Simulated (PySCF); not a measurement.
## Tl(CH3)3: from a saddle point downhill

PySCF 2.14.0, RKS PBE, Tl def2-SVP with ECP60, C def2-SVP, H def2-SVP; non-relativistic Hamiltonian with scalar-relativistic core potentials where named; density fitting; no spin-orbit coupling. Relaxed within the symmetry of its start, the geometry (Cs) is

```xyz
13

Tl   -0.0024    0.0000   -0.0018
C    -1.1082    0.0000    1.9705
H    -2.2013    0.0000    1.8068
H    -0.8135   -0.8997    2.5457
H    -0.8135    0.8997    2.5457
C    -1.1250    0.0000   -1.9627
H    -2.2172    0.0000   -1.7894
H    -0.8342    0.8997   -2.5400
H    -0.8342   -0.8997   -2.5400
C     2.2594    0.0000    0.0127
H     2.6606    0.0000   -1.0177
H     2.6132    0.8997    0.5537
H     2.6132   -0.8997    0.5537
```

and its lowest harmonic modes are -59, -35, 26, 88, 90, 112 cm⁻¹ (negative: unstable). It was moved along the lowest mode and relaxed again.

(1) Where does it end, and how much lower?

(2) How do the contacts change?

No frequency check is given for the end, and other unstable modes may remain.

State: singlet.

Results:

(1) In C1, 0.000 eV lower, after 3 steps:
```xyz
13

Tl   -0.0036   -0.0015   -0.0006
C    -1.1089   -0.0087    1.9720
H    -2.2023    0.0003    1.8080
H    -0.8205   -0.9153    2.5394
H    -0.8078    0.8841    2.5545
C    -1.1239    0.0142   -1.9631
H    -2.2160    0.0167   -1.7906
H    -0.8302    0.9164   -2.5349
H    -0.8358   -0.8831   -2.5452
C     2.2594    0.0018    0.0139
H     2.6589   -0.2218   -0.9929
H     2.6029    1.0060    0.3333
H     2.6246   -0.7468    0.7434
```

(2) 
| contact | saddle (Å) | end (Å) |
| --- | --- | --- |
| Tl1–C2 (CH3) | 2.261 | 2.261 |
| Tl1–C6 (CH3) | 2.260 | 2.260 |
| Tl1–C10 (CH3) | 2.262 | 2.263 |

Run times: 3 timed runs behind this (inputs of 13 atoms) took 24 s to 5.4 min of wall time each, on 2 threads of Intel Xeon 6975P-C (Granite Rapids). The hosts were shared with other jobs.
